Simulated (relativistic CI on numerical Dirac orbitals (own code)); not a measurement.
Sensitivity of the levels of At XLVI to α and to the nuclear radius

Calculated at this level of theory: Dirac-Coulomb-Breit CI, separate exchange-only KLI orbitals for each configuration, derivatives by finite differences, unscaled Slater integrals, QED left out (own radial code, finite nucleus).

CI space (outside the closed core [Ar] 3d10 4s2): 4p⁶4d⁴, 4p⁶4d³4f, 4p⁵4d⁵, 4p⁶4d²4f², 4p⁶4d²5s². Levels of other configurations are missing.

With x = (α/α₀)² − 1 an excitation energy changes as ω = ω₀ + qx; K = 2q/ω₀ is the relative enhancement. Terms are leading LS components, so labels can repeat. The field-shift factor is F = δν/δ⟨r²⟩ for the transition from the lowest level.

Lowest level 4p⁶4d⁴ ³P0.

```
     Level  ω₀ (cm⁻¹)  q (cm⁻¹)     K  F (GHz/fm²)
4p⁶4d⁴ ⁵D1     271069    315200  2.33         15.2
4p⁶4d⁴ ³F4     324850    313200  1.93         15.8
4p⁶4d⁴ ⁵D2     333401    325200  1.95         16.4
4p⁶4d⁴ ³F3     347134    321400  1.85         16.4
4p⁶4d⁴ ⁵D0     577956    628500  2.17         30.9
4p⁶4d⁴ ⁵D2     579891    619000  2.13         30.5
4p⁶4d⁴ ³H4     593944    629500  2.12         31.1
4p⁶4d⁴ ⁵D3     599365    629800   2.1         31.2
4p⁶4d⁴ ³H5     619415    625400  2.02         31.3
4p⁶4d⁴ ³D1     634193    633700     2         31.8
4p⁶4d⁴ ¹I6     634777    625100  1.97         31.4
4p⁶4d⁴ ³F3     648790    623600  1.92         31.6
4p⁶4d⁴ ³G4     654170    629000  1.92         31.9
```

At this charge energies of transitions that change n are usually good to better than 1 %, and those within a shell (Δn = 0) to a few per cent.
